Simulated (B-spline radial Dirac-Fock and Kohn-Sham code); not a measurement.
## Bh⁶⁺: non-radiative channels of the 4p1/2 vacancy

System: the Bh⁶⁺ ion in the configuration [Rn] 5f14 6d1 (predicted ground configuration).

Calculated with an atomic code on a B-spline grid, using one-electron (LDA, Dirac) transition rates at Dirac-Fock energies. Kinetic energies are configuration averages from the vacuum level; the two-hole energies are estimated from single-hole states.

| transition | kinetic energy (eV) | width (meV) | share (%) |
| --- | --- | --- | --- |
| N2-N5N6 | 57.05 | 1740 | 15.7 |
| N2-N3O3 | 71.82 | 246 | 2.2 |
| N2-N5N7 | 86.88 | 403 | 3.6 |
| N2-N4O1 | 171.0 | 723 | 6.5 |
| N2-N4O2 | 272.4 | 624 | 5.6 |
| N2-N5O2 | 367.0 | 512 | 4.6 |
| N2-N3O7 | 422.9 | 185 | 1.7 |
| N2-N4O3 | 426.9 | 554 | 5.0 |
| N2-N6N7 | 550.0 | 216 | 1.9 |
| N2-N4O4 | 576.5 | 264 | 2.4 |
| N2-N4O5 | 598.8 | 328 | 3.0 |
| N2-N4O6 | 774.4 | 226 | 2.0 |
| N2-N4O7 | 778.6 | 421 | 3.8 |
| N2-N6O2 | 836.2 | 449 | 4.0 |
| N2-N7O2 | 862.6 | 669 | 6.0 |
| N2-N7O4 | 1166.6 | 362 | 3.3 |

Coster-Kronig rates are the weakest part of this model and often come out 1.5 to 2.5 times too large. The listed channels hold 71 % of the non-radiative rate. Summed by principal shells, of 11.1 eV in all: NNO 63.5 %, NNN 21.8 %, NNP 7.2 %, NOO 6.3 %, NOP 1.1 %.
